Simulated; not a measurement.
The numbers below are computed, except where a source is named.
All-electron atom: Cn in [Rn] 5f14 6d10 7s2 (a chosen configuration; the ground configuration is not known). Code: a radial shooting solver on a logarithmic mesh with Libxc functionals. Model: non-relativistic Kohn-Sham, TPSS, spin-polarised, spherical densities, point nucleus; meta-GGA in the generalised Kohn-Sham scheme; relativity is left out, which matters for an element this heavy.

Local quantities along the radius. ELF = 1/(1 + alpha^2) is the electron localisation function; alpha = (tau - tau_W)/tau_unif compares the Pauli kinetic energy density with that of the uniform gas (summed over spins); r v_xc is r times the local exchange-correlation potential of spin up (hartree bohr, multiplicative part alone); 4 pi r^2 rho is in e/bohr; s = |grad rho|/(2 (3 pi^2)^(1/3) rho^(4/3)) is the reduced gradient.

r (bohr),ELF,alpha,r v_xc,4 pi r^2 rho,s
0.000616,0.999,0.02522,-0.2074,4.241,0.3764
0.0008483,0.999,0.02704,-0.2227,7.635,0.3830
0.001178,0.999,0.02987,-0.2434,13.67,0.3923
0.001622,0.999,0.03416,-0.2698,23.47,0.4052
0.002233,0.998,0.04111,-0.3034,38.82,0.4235
0.003076,0.997,0.05309,-0.3452,61.01,0.4495
0.004236,0.994,0.07547,-0.3953,89.44,0.4865
0.00588,0.985,0.1237,-0.4543,120.1,0.5401
0.008097,0.947,0.2354,-0.5152,141.8,0.6080
0.01115,0.787,0.5199,-0.5618,146.2,0.6687
0.01536,0.450,1.105,-0.5436,138.6,0.6218
0.02115,0.350,1.364,-0.5950,145.7,0.3849
0.02912,0.575,0.8604,-0.7876,184.2,0.2613
0.04043,0.694,0.6633,-0.9500,216.0,0.3494
0.05568,0.487,1.026,-0.9195,199.4,0.4032
0.07667,0.438,1.133,-1.053,198.0,0.2388
0.1056,0.651,0.7328,-1.304,220.0,0.2808
0.1454,0.435,1.141,-1.207,175.4,0.3677
0.2019,0.528,0.9454,-1.429,171.0,0.1800
0.278,0.680,0.6862,-1.573,145.3,0.4224
0.3828,0.244,1.760,-1.204,71.71,0.3695
0.5272,0.691,0.6692,-1.637,79.02,0.2229
0.726,0.518,0.9655,-1.437,48.32,0.5333
1.008,0.398,1.231,-1.319,24.21,0.4041
1.388,0.680,0.6862,-1.369,16.29,0.5161
1.911,0.473,1.055,-1.126,6.967,0.8322
2.632,0.265,1.667,-0.8818,2.355,1.094
3.625,0.348,1.367,-0.7079,0.8173,1.427
5.032,0.613,0.7942,-0.4736,0.2149,2.509
6.929,0.810,0.4846,-0.3847,0.03234,5.686
9.543,0.869,0.3881,-0.1959,0.001878,18.34

On this mesh the ELF has minima near r = 0.021, 0.065, 0.17, 0.38, 0.85, 2.6 bohr, which separate the shells, and maxima near 0.040 (0.69), 0.11 (0.65), 0.24 (0.69), 0.62 (0.69), 1.4 (0.68).

Self-consistent cycle (total energy in hartree, residual of the potential): 1: -40940.36005, 8e+00; 2: -40941.56086, 5e+00; 3: -40942.01019, 7e-01; 4: -40942.03036, 2e-01; 5: -40942.03214, 1e-02; 6: -40942.03216, 8e-03; 7: -40942.03218, 2e-03; 8: -40942.03219, 2e-04; 9: -40942.03219, 7e-05; 10: -40942.03219, 7e-06.

Run time: the run behind this took 0.36 s (wall time) on one thread (processor not recorded).
